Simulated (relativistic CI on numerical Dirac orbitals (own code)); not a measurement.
## Forbidden lines of Bh LXXII

Calculated at this level of theory: Dirac-Coulomb-Breit CI, KLI orbitals optimised for each configuration, model QED (radiative potential, 1s self-energy scaled to tabulated hydrogen-like ionisation energies), unscaled Slater integrals (own radial code, finite nucleus).

CI space (outside the closed core [Ar] 3d10): 4s2 4p6, 4s2 4p5 4d, 4s2 4p5 4f, 4s 4p6 4d, 4s 4p6 4f, 4s2 4p5 5s, 4p6 4d 4f, 4p6 4d2, 4p5 4d3, 4p5 4d2 4f, 4p5 4d2 5s, 4p6 4f2, 4p5 4d 4f2, 4p5 4f3, 4p5 4f2 5s. Double excitations out of closed p, d and f shells are left out; levels of such configurations are missing from the list, as are those of other unlisted configurations, and high levels can miss mixing partners.

| λ vac (Å) | Lower | Upper | Type | A (s⁻¹) | E lower (eV) | E upper (eV) |
| --- | --- | --- | --- | --- | --- | --- |
| 8.3223 | 4s2 4p5 4d 3P°_0 [2] | 4s2 4p5 5s 3P°_2 [34] | E2 | 2.68e+09 | 271.48 | 1761.26 |
| 8.3500 | 4s2 4p5 4d 3F°_2 [18] | 4s2 4p5 5s 3P°_0 [38] | E2 | 2.64e+10 | 988.82 | 2473.66 |
| 8.3817 | 4s2 4p5 4d 3P°_1 [3] | 4s2 4p5 5s 3P°_2 [34] | E2 | 7.51e+09 | 282.03 | 1761.26 |
| 8.3937 | 4s2 4p5 4d 3F°_3 [4] | 4s2 4p5 5s 3P°_2 [34] | E2 | 7.46e+09 | 284.14 | 1761.26 |
| 8.4089 | 4s2 4p5 4d 3D°_2 [5] | 4s2 4p5 5s 3P°_2 [34] | E2 | 9.18e+09 | 286.81 | 1761.26 |
| 9.0900 | 4s 4p6 4d 3D_1 [22] | 4p6 4d2 3P_1 [43] | E2 | 1.27e+10 | 1215.82 | 2579.79 |
| 9.1091 | 4s 4p6 4d 3D_1 [22] | 4p6 4d2 3P_2 [41] | E2 | 9.27e+09 | 1215.82 | 2576.93 |
| 9.1175 | 4s 4p6 4d 3D_3 [24] | 4p6 4d2 3F_4 [44] | E2 | 1.75e+10 | 1345.01 | 2704.85 |
| 9.1311 | 4s 4p6 4d 3D_2 [23] | 4p6 4d2 3P_1 [43] | E2 | 1.53e+09 | 1221.96 | 2579.79 |
| 9.1321 | 4s 4p6 4d 3D_2 [23] | 4p6 4d2 1G_4 [42] | E2 | 1.21e+10 | 1221.96 | 2579.64 |
| 9.1503 | 4s 4p6 4d 3D_2 [23] | 4p6 4d2 3P_2 [41] | E2 | 4.18e+09 | 1221.96 | 2576.93 |
| 9.1563 | 4s 4p6 4d 3D_1 [22] | 4p6 4d2 3F_3 [40] | E2 | 5.44e+09 | 1215.82 | 2569.91 |
| 9.1727 | 4s2 4p5 4d 3P°_2 [20] | 4s2 4p5 5s 3P°_0 [38] | E2 | 3.11e+10 | 1121.99 | 2473.66 |
| 9.1727 | 4s2 4p5 4d 3F°_4 [6] | 4s2 4p5 5s 3P°_2 [34] | E2 | 1.87e+10 | 409.59 | 1761.26 |
| 9.1980 | 4s 4p6 4d 3D_2 [23] | 4p6 4d2 3F_3 [40] | E2 | 8.84e+09 | 1221.96 | 2569.91 |
| 9.2025 | 4s2 4p5 4d 1D°_2 [7] | 4s2 4p5 5s 3P°_2 [34] | E2 | 2.90e+09 | 413.97 | 1761.26 |
| 9.2132 | 4s 4p6 4d 1D_2 [25] | 4p6 4d2 3F_4 [44] | E2 | 9.40e+09 | 1359.13 | 2704.85 |
| 9.2635 | 4s2 4p5 4d 3D°_3 [8] | 4s2 4p5 5s 3P°_2 [34] | E2 | 8.16e+09 | 422.83 | 1761.26 |
| 10.041 | 4s 4p6 4d 3D_3 [24] | 4p6 4d2 3P_1 [43] | E2 | 7.58e+09 | 1345.01 | 2579.79 |
| 10.041 | 4s 4p6 4d 3D_2 [23] | 4p6 4d2 3P_0 [37] | E2 | 1.64e+10 | 1221.96 | 2456.74 |
| 10.042 | 4s 4p6 4d 3D_3 [24] | 4p6 4d2 1G_4 [42] | E2 | 3.17e+09 | 1345.01 | 2579.64 |
| 10.064 | 4s 4p6 4d 3D_3 [24] | 4p6 4d2 3P_2 [41] | E2 | 6.33e+09 | 1345.01 | 2576.93 |
| 10.122 | 4s 4p6 4d 3D_3 [24] | 4p6 4d2 3F_3 [40] | E2 | 4.68e+09 | 1345.01 | 2569.91 |
| 10.123 | 4s 4p6 4d 3D_1 [22] | 4p6 4d2 3F_2 [36] | E2 | 5.03e+09 | 1215.82 | 2440.55 |
| 10.158 | 4s 4p6 4d 1D_2 [25] | 4p6 4d2 1G_4 [42] | E2 | 5.55e+09 | 1359.13 | 2579.64 |
| 10.174 | 4s 4p6 4d 3D_2 [23] | 4p6 4d2 3F_2 [36] | E2 | 1.06e+10 | 1221.96 | 2440.55 |
| 10.181 | 4s 4p6 4d 1D_2 [25] | 4p6 4d2 3P_2 [41] | E2 | 2.02e+09 | 1359.13 | 2576.93 |
| 10.240 | 4s 4p6 4d 1D_2 [25] | 4p6 4d2 3F_3 [40] | E2 | 2.44e+09 | 1359.13 | 2569.91 |
| 17.300 | 4s2 4p5 4d 3F°_4 [6] | 4s2 4p5 4d 3F°_3 [21] | E2 | 2.42e+08 | 409.59 | 1126.25 |
| 17.300 | 4s2 4p5 4d 3F°_4 [6] | 4s2 4p5 4d 3F°_3 [21] | M1 | 1.88e+09 | 409.59 | 1126.25 |
| 17.404 | 4s2 4p5 4d 3F°_4 [6] | 4s2 4p5 4d 3P°_2 [20] | E2 | 6.44e+08 | 409.59 | 1121.99 |
| 17.407 | 4s2 4p5 4d 1D°_2 [7] | 4s2 4p5 4d 3F°_3 [21] | M1 | 2.31e+08 | 413.97 | 1126.25 |
| 17.407 | 4s2 4p5 4d 1D°_2 [7] | 4s2 4p5 4d 3F°_3 [21] | E2 | 3.01e+08 | 413.97 | 1126.25 |
| 17.511 | 4s2 4p5 4d 1D°_2 [7] | 4s2 4p5 4d 3P°_2 [20] | M1 | 1.12e+09 | 413.97 | 1121.99 |
| 17.542 | 4s2 4p5 4d 3P°_1 [3] | 4s2 4p5 4d 3F°_2 [18] | E2 | 2.72e+08 | 282.03 | 988.82 |
| 17.594 | 4s2 4p5 4d 3F°_3 [4] | 4s2 4p5 4d 3F°_2 [18] | E2 | 2.90e+08 | 284.14 | 988.82 |
| 17.594 | 4s2 4p5 4d 3F°_3 [4] | 4s2 4p5 4d 3F°_2 [18] | M1 | 2.00e+09 | 284.14 | 988.82 |
| 17.626 | 4s2 4p5 4d 3D°_3 [8] | 4s2 4p5 4d 3F°_3 [21] | E2 | 3.01e+08 | 422.83 | 1126.25 |
| 17.626 | 4s2 4p5 4d 3D°_3 [8] | 4s2 4p5 4d 3F°_3 [21] | M1 | 7.93e+08 | 422.83 | 1126.25 |
| 17.661 | 4s2 4p5 4d 3D°_2 [5] | 4s2 4p5 4d 3F°_2 [18] | E2 | 3.47e+08 | 286.81 | 988.82 |
| 17.661 | 4s2 4p5 4d 3D°_2 [5] | 4s2 4p5 4d 3F°_2 [18] | M1 | 7.10e+08 | 286.81 | 988.82 |
| 17.733 | 4s2 4p5 4d 3D°_3 [8] | 4s2 4p5 4d 3P°_2 [20] | E2 | 2.88e+08 | 422.83 | 1121.99 |
| 17.733 | 4s2 4p5 4d 3D°_3 [8] | 4s2 4p5 4d 3P°_2 [20] | M1 | 8.84e+08 | 422.83 | 1121.99 |
| 18.412 | 4s2 4p5 4d 1P°_1 [9] | 4s2 4p5 4d 3F°_3 [21] | E2 | 1.66e+08 | 452.87 | 1126.25 |
| 18.530 | 4s2 4p5 4d 1P°_1 [9] | 4s2 4p5 4d 3P°_2 [20] | M1 | 8.40e+08 | 452.87 | 1121.99 |

Terms are leading LS components. Brackets give the number of a level in order of energy, since labels repeat. The list gives strong lines, with weight on those to low levels, among the lowest 200 of 1757 levels, so that lines to higher ones, which can be the strongest, are missing. Levels whose partners in the same complex of configurations lie outside the list can be far off, and so can their lines. Rates are taken at the computed energies, electric ones in the length gauge.

At this charge energies of transitions that change n are usually good to better than 1 %, and those within a shell (Δn = 0) to a few per cent.

From the table, what is the radiative lifetime of 4s2 4p5 5s 3P°_2?

The listed rates from this level add up to about 5.66e+10 s⁻¹, 99 % of its decay; with all channels τ = 1.76e-11 s.

LS names give the leading component of a level, which can be under half, so a name can repeat, a term be missing and a line seem to break the LS rules.

Timing: the calculation behind this needed 2.1 s of wall time on one thread of Arm Neoverse N1. The host was shared with other jobs.
